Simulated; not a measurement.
Input (PBE0/def2-TZVPD) for Co⁺ held in the quintet state (3d⁷4s¹; the free ion's ground state is the 3d⁸ triplet):

Input:
```yaml
crystal:
  periodic: [false, false, false]
  atoms:
    - {symbol: Co, position_ang: [0.00000000, 0.00000000, 0.00000000]}
basis:
  gaussian:
    orbitals: def2-TZVPD
hamiltonian:
  xc: {name: PBE0}
total_charge: 1
magnetization: {spin_polarized: true, initial_magnetization: 4}
scf: {lower_state_search: full}
```

End of the output:

```
Functional definition: PBE0
integrals: 0.01 GiB planned
315 factors; integrals over basis functions are off by at most 9.3e-5 eV
mean field: 0.12 GiB planned
mean field evaluation 1: about -37599.1453 eV, gradient 8.2e1 eV
mean field evaluation 2: about -37599.1963 eV, gradient 8.2e1 eV
mean field evaluation 4: about -37609.9121 eV, gradient 1.3e1 eV
mean field evaluation 8: about -37609.7428 eV, gradient 1.1e1 eV
mean field evaluation 16: about -37611.3993 eV, gradient 4.8e-4 eV
mean field evaluation 32: about -37558.6888 eV, gradient 4.1e1 eV
mean field evaluation 64: about -37610.1084 eV, gradient 4.4e0 eV
mean field evaluation 96: about -37611.3993 eV, gradient 1.9e-3 eV
mean field evaluation 128: about -37610.4611 eV, gradient 1.8e0 eV
mean field -37611.39928149 eV, -1382.1934296726 hartree, gradient 6.1e-5 eV, S^2 6.000672; 11 other end points of the search recorded, 0 dependent functions left out
reference -37611.39931422 eV, -1382.1934308754 hartree; 15, 11 occupied and 33, 37 virtual orbitals, 315 factors
Total energy: -37611.39931422 eV, -1382.1934308754 hartree
```
